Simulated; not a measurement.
H2BO, drawn as SMILES `B[O+]` (charge 1, multiplicity 1). The singlet geometry below does not keep the drawn bonding: the two H atoms are bonded to each other, so it is an H2 molecule bound side-on to the boron of BO+, not a boryl group with two ordinary B–H bonds. All energies are for this complex.

Cartesian coordinates (Å):
SMILES as drawn: [O+]B
```xyz
4

B      0.3394    -0.0104     0.0053
O      1.5221    -0.0465     0.0236
H     -0.9441    -0.4095    -0.0146
H     -0.9174     0.4663    -0.0142
```
Charge +1, spin multiplicity 1.

Frozen-core energies in cc-pVDZ from the program at a geometry from B3LYP-D3(BJ)/def2-TZVP; the HF reference has <S^2> = 0.00 and the T1 diagnostic is 0.027.

```
level     energy (Ha)  difference from CCSDTQ (mHa)
--------  -----------  ----------------------------
HF         -100.29085                        308.71
MP2        -100.58126                         18.30
CCSD       -100.58592                         13.64
CCSD(T)    -100.59767                          1.89
CCSDT      -100.59839                          1.17
CCSDT(Q)   -100.59993                         -0.36
CCSDTQ     -100.59956                          0.00
```
